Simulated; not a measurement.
Ra18+, 70 electrons, occupied as [Xe] 4f14 5d2 (the NIST ground configuration).

All-electron calculation, non-relativistic Kohn-Sham, TPSS, spin-polarised, spherical densities, point nucleus; open shells are filled with parallel spins first (spin-orbit coupling, left out, can overturn this in heavy ions); meta-GGA in the generalised Kohn-Sham scheme; relativity is left out, which matters for an element this heavy. Program: a radial shooting solver on a logarithmic mesh with Libxc functionals.

Energy parts (eV):
part                       energy
total                  -625543.67
kinetic                 625429.20
electron-nucleus      -1459116.75
Hartree                 218779.03
exchange-correlation    -10635.14

Orbitals (lengths in bohr, moments of r in powers of bohr):
orbital	occ.	eigenvalue (eV)	<r^4>
1s up	1	-91986.64	3.919e-07
1s down	1	-91986.65	3.919e-07
2s up	1	-16090.62	0.00006182
2s down	1	-16090.11	0.00006182
2p up	3	-15549.54	0.00003846
2p down	3	-15549.16	0.00003846
3s up	1	-4251.377	0.002016
3s down	1	-4251.213	0.002016
3p up	3	-3990.366	0.001760
3p down	3	-3990.184	0.001759
3d up	5	-3505.259	0.001136
3d down	5	-3504.901	0.001136
4s up	1	-1301.091	0.03999
4s down	1	-1300.839	0.03996
4p up	3	-1182.497	0.04157
4p down	3	-1182.183	0.04152
4d up	5	-962.9100	0.04428
4d down	5	-962.4484	0.04418
4f up	7	-661.4484	0.04795
4f down	7	-660.8803	0.04763
5s up	1	-526.3506	0.6101
5s down	1	-523.2012	0.6090
5p up	3	-479.3651	0.7058
5p down	3	-476.1587	0.7060
5d up	2	-396.0361	0.9687
5d down	0	-392.8417	0.9744
6s up	0	-281.6601	5.565
6s down	0	-280.2894	5.595
6p up	0	-261.1247	6.597
6p down	0	-259.8195	6.629

The highest occupied level is 5d up at -396.04 eV. The density falls to 0.001 e/bohr^3 at r = 1.87 bohr. The spin density at the nucleus is -3.011 e/bohr^3 (1s -0.011, 2s -0.787, 3s -0.567, 4s 0.913, 5s -2.558). For comparison, the ionisation energy in NIST's Atomic Spectra Database is 409 eV (theoretical). In exact Kohn-Sham theory the highest level is minus the ionisation energy, but local and semilocal functionals leave it too shallow, through self-interaction and a potential that decays too fast; potentials with the right tail come closer. Virial ratio -V/T = 2.00018. Summed over all electrons, <r^2> = 13.23 bohr^2, which gives a Langevin (diamagnetic) susceptibility term of -10.5 x 10^-6 cm^3/mol. Spin moment in Bohr magnetons: 2.

Time and hardware: the calculation behind this took 0.24 s (wall time) on one thread (processor not recorded).
